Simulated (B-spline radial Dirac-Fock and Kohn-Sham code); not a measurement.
# Kohn-Sham estimates against Dirac-Fock for the levels of Ac

System: atomic actinium in the configuration 1s2 2s2 2p6 3s2 3p6 3d10 4s2 4p6 4d10 4f14 5s2 5p6 5d10 6s2 6p6 6d1 7s1 7p1 (an excited configuration).

The density-functional columns are spherical, spin-unpolarised Dirac-Kohn-Sham results without Breit or QED terms: −ε is minus the orbital energy of the initial state and ΔSCF the difference of two total energies. The reference in the last column comes from ΔSCF Dirac-Fock with Breit, self-energy and vacuum polarisation, finite nucleus, configuration average. All numbers are from a radial finite-basis atomic code, in eV; a selection of levels is shown. The Kohn-Sham columns are given as differences from the reference. For the 1s level of heavy atoms much of the gap between ΔSCF and the reference is the Breit and QED part, -655.2 eV here; for other levels the error of the functional can be larger.

| level | LDA −ε − DF | LDA ΔSCF − DF | Dirac-Fock |
| --- | --- | --- | --- |
| 1s | -81.5 | +647.6 | 106760.1 |
| 2s | -183.3 | -44.3 | 19860.7 |
| 2p1/2 | -115.4 | +66.3 | 19090.5 |
| 2p3/2 | -149.7 | -6.0 | 15878.7 |
| 3s | -111.2 | -69.1 | 5017.8 |
| 3p1/2 | -88.0 | -42.3 | 4671.2 |
| 3p3/2 | -88.9 | -49.4 | 3931.0 |
| 3d3/2 | -64.6 | -16.7 | 3380.1 |
| 3d5/2 | -67.1 | -21.4 | 3229.6 |
| 4s | -65.7 | -46.8 | 1284.5 |
| 4p1/2 | -55.7 | -36.7 | 1129.6 |
| 4p3/2 | -54.5 | -37.2 | 938.4 |
| 4d3/2 | -40.1 | -22.7 | 689.2 |
| 4d5/2 | -40.0 | -23.0 | 653.8 |
| 4f5/2 | -19.2 | -1.8 | 325.1 |
| 4f7/2 | -19.5 | -2.3 | 316.5 |
| 5s | -24.5 | -14.9 | 287.1 |
| 5p1/2 | -18.9 | -9.6 | 226.7 |
| 5p3/2 | -19.3 | -10.8 | 184.2 |
| 5d3/2 | -8.1 | -0.5 | 92.81 |
| 5d5/2 | -8.1 | -0.7 | 86.60 |
| 6p1/2 | -3.8 | +0.6 | 30.37 |
| 6p3/2 | -3.6 | +0.5 | 23.31 |
| 6d | -1.9 | +1.0 | 5.17 |
| 7s | -1.3 | +1.0 | 6.15 |
| 7p | -1.1 | +0.6 | 3.02 |

Values without a named source are computed, but for edge energies of neutral atoms, which are taken from tables.
